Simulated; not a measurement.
Results of a calculation; reference values are marked as such.
Neutral nobelium, [Rn] 5f14 7s2. Level of theory: non-relativistic Kohn-Sham, exchange-only B88, spin-polarised, spherical densities, point nucleus (a radial shooting solver on a logarithmic mesh with Libxc functionals). Every spin shell is full or empty, so the densities are truly spherical. Functionals are evaluated on that one density, not self-consistently. Rank these orbital-free kinetic functionals by their error against the exact value of the orbitals, and give that value: Thomas-Fermi, von Weizsacker, TF + vW, TF + vW/5, LC94, revAPBEK, Perdew 92, Pearson, PG1, Ernzerhof.

Answer. Exact: 32789.9 hartree. From best to worst, with 100 (|E| - |E exact|)/|E exact| (equal figures are ties): LC94 +0.04, revAPBEK +0.18, Ernzerhof -0.45, Perdew 92 -0.63, Pearson -0.76, TF + vW/5 +2.26, Thomas-Fermi -4.26, PG1 +11.30, TF + vW +28.35, von Weizsacker -67.39.

Timing: the calculation behind this took 0.24 s of wall time on one thread (processor not recorded).
